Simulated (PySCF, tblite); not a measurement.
Isomers of C4H2N2S, one GFN2-xTB conformer each. Single-point energies are computed at PBE0/pcSseg-1 (PySCF, gas phase, no added dispersion term), electronic only.

Question: Rank them by PBE0/pcSseg-1 energy, lowest first (kJ/mol).
A. `C#CC1=NN=CS1`
B. `C#Cc1cnns1`
C. `C#Cc1csnn1`

Answer: A (0.0), B (17.5), C (23.8).

Neighbours about 10 kJ/mol apart or less (C#Cc1cnns1 and C#Cc1csnn1) can change places with a better method, another conformer or zero-point energy. GFN2-xTB itself gives, in the same order: 0.0, 15.6, 23.9. Both levels put the same isomer lowest; measured from each level's own lowest isomer, the values differ by up to 1.9 kJ/mol (C#Cc1cnns1: 15.6 against 17.5).

Which frontier levels, dipoles and rotational constants go with these structures?

```
    SMILES  HOMO (eV, PBE0/pcSseg-1)  LUMO (eV)  dipole (D)     A, B, C (MHz)
C#Cc1nncs1                     -7.83      -2.09        3.31  5537, 1896, 1412
C#Cc1cnns1                     -7.60      -2.31        3.55  5831, 1841, 1399
C#Cc1csnn1                     -7.62      -1.94        3.52  8116, 1536, 1292
```

What happens when harmonic zero-point energies from GFN2-xTB frequencies are added?

```tsv
SMILES	ZPE (kJ/mol)	electronic (kJ/mol)	with ZPE (kJ/mol)
C#Cc1nncs1	132.9	0.0	0.0
C#Cc1cnns1	132.6	17.5	17.2
C#Cc1csnn1	132.3	23.8	23.3
```

The zero-point energies span 0.6 kJ/mol. The order is unchanged.

As an exercise, what shares would exp(−E/RT) give at 1000 K from these electronic energies alone (no entropy, no degeneracies)?

RT = 8.314 kJ/mol: C#Cc1nncs1 84.8 %, C#Cc1cnns1 10.4 %, C#Cc1csnn1 4.8 %.

Wall-clock times with 9 atoms in the input: PBE0/pcSseg-1 NMR shielding in PySCF (3 runs), 11 to 12 s each. They ran on one thread of Arm Neoverse V1. Each time covers all that its run computed. The hosts were shared with other jobs.
